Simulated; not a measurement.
Reactions of CH6BClSi, SMILES `CB[SiH2]Cl`.

Gas-phase electronic energies from the program, PBE0-D4/def2-TZVP geometries. CCSD(T)/CBS adds triple-zeta CCSD(T) − MP2 to the extrapolated MP2 energy (def2 sets, frozen cores). This one scheme is used for every species. Functionals use def2-TZVPP. B3LYP here is the variant with VWN-RPA as its local correlation; programs differ in this. Elements past krypton have def2 core potentials. For In outer-core shells are correlated without core-valence functions, which leaves a few kJ/mol of doubt a bond. One conformer a species, not always the lowest. Close contacts that the SMILES don't draw, and that count in the energies: Cl···B 2.28 Å in `B[SiH2][SiH2]Cl`; Cl···Al 2.59 Å in `[OH][Al]([F])[CH2]Cl`; Cl···Al 2.60 Å in `[CH3][Al]([OH])[CH2]Cl`; H···Al 2.01 Å in `[AlH2][SiH2][SiH2][SiH3]`.

```json
{"reaction": "`CB[SiH2]Cl` + `CNCS[SiH3]` → `CBNC` + `[SiH3]SC[SiH2]Cl`", "B3LYP-D4 (kJ/mol)": "-219", "MP2/CBS(def2) (kJ/mol)": "-231", "HF/CBS(def2) (kJ/mol)": "-212", "PBE0-D4 (kJ/mol)": "-213", "CCSD(T)/CBS(def2) (kJ/mol)": "-222"}
{"reaction": "`CB[SiH2]Cl` + `B[SiH2][SiH2]Cl` → `CB[SiH2][SiH2]Cl` + `B[SiH2]Cl`", "B3LYP-D4 (kJ/mol)": "-14", "MP2/CBS(def2) (kJ/mol)": "-7", "HF/CBS(def2) (kJ/mol)": "-46", "PBE0-D4 (kJ/mol)": "-3", "CCSD(T)/CBS(def2) (kJ/mol)": "-11"}
{"reaction": "`CB[SiH2]Cl` + `[OH][Al]([F])[CH2]Cl` → `FB[SiH2]Cl` + `[CH3][Al]([OH])[CH2]Cl`", "B3LYP-D4 (kJ/mol)": "52", "MP2/CBS(def2) (kJ/mol)": "61", "HF/CBS(def2) (kJ/mol)": "60", "PBE0-D4 (kJ/mol)": "51", "CCSD(T)/CBS(def2) (kJ/mol)": "57"}
{"reaction": "`CB[SiH2]Cl` + H₂O → `CB[SiH2]O` + HCl", "B3LYP-D4 (kJ/mol)": "13", "MP2/CBS(def2) (kJ/mol)": "21", "HF/CBS(def2) (kJ/mol)": "10", "PBE0-D4 (kJ/mol)": "20", "CCSD(T)/CBS(def2) (kJ/mol)": "17"}
{"reaction": "`CB[SiH2]Cl` + `C=C[SiH](N)Cl` → `C=C[SiH](Cl)N[SiH2]Cl` + `BC`", "B3LYP-D4 (kJ/mol)": "-84", "MP2/CBS(def2) (kJ/mol)": "-94", "HF/CBS(def2) (kJ/mol)": "-94", "PBE0-D4 (kJ/mol)": "-74", "CCSD(T)/CBS(def2) (kJ/mol)": "-85"}
{"reaction": "`CB[SiH2]Cl` + `BS` → `BS[SiH2]BC` + HCl", "B3LYP-D4 (kJ/mol)": "42", "MP2/CBS(def2) (kJ/mol)": "38", "HF/CBS(def2) (kJ/mol)": "61", "PBE0-D4 (kJ/mol)": "38", "CCSD(T)/CBS(def2) (kJ/mol)": "40"}
{"reaction": "`CB[SiH2]Cl` + `[AlH2][SiH2][SiH2][SiH3]` → `CB[SiH2][SiH2][AlH2]` + `[SiH3][SiH2]Cl`", "B3LYP-D4 (kJ/mol)": "8", "MP2/CBS(def2) (kJ/mol)": "8", "HF/CBS(def2) (kJ/mol)": "5", "PBE0-D4 (kJ/mol)": "12", "CCSD(T)/CBS(def2) (kJ/mol)": "8"}
{"reaction": "`CB[SiH2]Cl` + CH₄ → `CB[SiH2]C` + HCl", "B3LYP-D4 (kJ/mol)": "107", "MP2/CBS(def2) (kJ/mol)": "110", "HF/CBS(def2) (kJ/mol)": "118", "PBE0-D4 (kJ/mol)": "104", "CCSD(T)/CBS(def2) (kJ/mol)": "105"}
{"reaction": "`CB[SiH2]Cl` + `S[SiH]1CC1` → `B[SiH2]Cl` + `CS[SiH]1CC1`", "B3LYP-D4 (kJ/mol)": "65", "MP2/CBS(def2) (kJ/mol)": "63", "HF/CBS(def2) (kJ/mol)": "60", "PBE0-D4 (kJ/mol)": "68", "CCSD(T)/CBS(def2) (kJ/mol)": "64"}
{"reaction": "`CB[SiH2]Cl` + `C[CH2][In]([OH])[OH]` → `CB[SiH2]CC` + `[OH][In]([OH])[Cl]`", "B3LYP-D4 (kJ/mol)": "-22", "MP2/CBS(def2) (kJ/mol)": "-14", "HF/CBS(def2) (kJ/mol)": "-35", "PBE0-D4 (kJ/mol)": "-25", "CCSD(T)/CBS(def2) (kJ/mol)": "-20"}
```

Largest T1 diagnostic: 0.016, for `[OH][In]([OH])[Cl]`.

Wall-clock times of runs on species here (2 to 16 atoms): PBE0-D4/def2-TZVPP single point (28 runs), 0.2 to 6.5 s each on 2 to 4 threads, plus one NVIDIA H100 GPU for one of the runs; B3LYP-D4/def2-TZVPP single point (28 runs), 0.25 to 11 s each on 2 to 4 threads, plus one NVIDIA H100 GPU for one of the runs; PBE0-D4/def2-TZVP relaxation (28 runs), 0.65 s to 2 min each on 2 to 4 threads, plus one NVIDIA H100 GPU for one of the runs; CCSD(T)/def2-TZVPP single point (28 runs), 0.25 s to 20 min each on 2 to 4 threads, plus one NVIDIA H100 GPU for 2 of the runs; PBE0-D4/def2-TZVP vibrational analysis (19 runs), 0.8 s to 5.3 min each on 2 to 4 threads. They ran on various AMD EPYC, Arm Neoverse and Intel Xeon processors (where recorded). Some hosts and some GPUs were shared with other jobs. The program was a development build.
